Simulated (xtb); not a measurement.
Intended: AlF₄, charge -1, singlet, at a GFN2-xTB geometry (such geometries of metal compounds can be far from the true shape), atoms displaced at random by about 0.06 Å a coordinate, xtb with GFN2-xTB.

The xtb input:
```
$ xtb mol.xyz --gfn 2 --chrg -1 --uhf 0 --hess --json

# file mol.xyz
5

Al    -0.03250523     0.02571165     0.04256928
F      1.63278362    -0.30412398    -0.51666625
F      0.01172413     0.78982010     1.44405418
F     -0.76537687     1.03878523    -1.00988809
F     -0.84938246    -1.50003240     0.17741937
```

The log (banner, timings and long lists left out):

```
   ID    Z sym.   atoms
    1   13 Al     1
    2    9 F      2-5

           -------------------------------------------------
          |                Calculation Setup                |
           -------------------------------------------------

           -------------------------------------------------
          |                 G F N 2 - x T B                 |
           -------------------------------------------------

          ...................................................
          :                      SETUP                      :
          :.................................................:
          :  # basis functions                  26          :
          :  # atomic orbitals                  25          :
          :  # shells                           11          :
          :  # electrons                        32          :
          :  max. iterations                   250          :
          :  Hamiltonian                  GFN2-xTB          :
          :  restarted?                      false          :
          :  GBSA solvation                  false          :
          :  PC potential                    false          :
          :  electronic temp.          300.0000000     K    :
          :  accuracy                    1.0000000          :
          :  -> integral cutoff          0.2500000E+02      :
          :  -> integral neglect         0.1000000E-07      :
          :  -> SCF convergence          0.1000000E-05 Eh   :
          :  -> wf. convergence          0.1000000E-03 e    :
          :  Broyden damping             0.4000000          :
          :  net charge                         -1          :
          :  unpaired electrons                  0          :
          ...................................................

 iter      E             dE          RMSdq      gap      omega  full diag
   1    -20.5926412 -0.205926E+02  0.904E+00   11.25       0.0  T
   2    -20.6238450 -0.312038E-01  0.518E+00   11.34       1.0  T
   3    -20.6358262 -0.119812E-01  0.139E+00   11.25       1.0  T
   4    -20.6392680 -0.344184E-02  0.642E-01   11.63       1.0  T
   5    -20.6393501 -0.820913E-04  0.244E-01   11.63       1.0  T
   6    -20.6393699 -0.197706E-04  0.512E-02   11.63       1.0  T
   7    -20.6393758 -0.596602E-05  0.229E-02   11.60       2.0  T
   8    -20.6393780 -0.213727E-05  0.307E-03   11.61      14.6  T
   9    -20.6393780 -0.327315E-07  0.177E-03   11.61      25.2  T
[...]
         :: total energy             -20.593347696826 Eh    ::
[...]
       3    225.21    -0.57149 ( 99.76%)    -0.61055 (  0.24%)    -0.57159
       4    248.95    -0.51818 ( 99.84%)    -0.58087 (  0.16%)    -0.51828
       5    261.09    -0.49328 ( 99.87%)    -0.56678 (  0.13%)    -0.49338
   ------------------------------------------------------------------------

   temp. (K)  partition function   enthalpy   heat capacity  entropy
                                   cal/mol     cal/K/mol   cal/K/mol   J/K/mol
 298.15  VIB   16.8                 2131.958     12.677     12.745
         ROT  0.664E+05              888.752      2.981     25.045
         INT  0.112E+07             3020.710     15.658     37.790
         TR   0.101E+28             1481.254      4.968     39.787
         TOT                        4501.9641    20.6264    77.5773   324.5832

       T/K    H(0)-H(T)+PV         H(T)/Eh          T*S/Eh         G(T)/Eh
   ------------------------------------------------------------------------
    298.15    0.717434E-02    0.157313E-01    0.368595E-01   -0.211282E-01
   ------------------------------------------------------------------------

         :::::::::::::::::::::::::::::::::::::::::::::::::::::
         ::                  THERMODYNAMIC                  ::
         :::::::::::::::::::::::::::::::::::::::::::::::::::::
         :: total free energy         -20.614475883898 Eh   ::
         ::.................................................::
         :: total energy              -20.593347696827 Eh   ::
         :: zero point energy           0.008556934604 Eh   ::
         :: G(RRHO) w/o ZPVE           -0.029685121675 Eh   ::
         :: G(RRHO) contrib.           -0.021128187071 Eh   ::
         :::::::::::::::::::::::::::::::::::::::::::::::::::::

           -------------------------------------------------
          | TOTAL ENERGY              -20.593347696827 Eh   |
          | TOTAL ENTHALPY            -20.577616425786 Eh   |
          | TOTAL FREE ENERGY         -20.614475883898 Eh   |
          | GRADIENT NORM               0.084880809039 Eh/α |
          | HOMO-LUMO GAP              11.612720254892 eV   |
           -------------------------------------------------
########################################################################
[WARNING] Runtime exception occurred
-1- hessian_numhess: Hessian on incompletely optimized geometry!
########################################################################

normal termination of xtb
```

Diagnose this run.

--hess was run on a geometry that wasn't optimised. The run ends without an error, but with the wrong result: -20.59335 Eh against -20.60157 Eh for the correct input (5.16 kcal/mol). Signs: gap 11.61 eV in place of 12.51 eV; gradient norm 0.085 Eh/bohr in place of 0.001 Eh/bohr. Mend: use --ohess.
```diff
-$ xtb mol.xyz --gfn 2 --chrg -1 --uhf 0 --hess --json
+$ xtb mol.xyz --gfn 2 --chrg -1 --uhf 0 --ohess --json
```
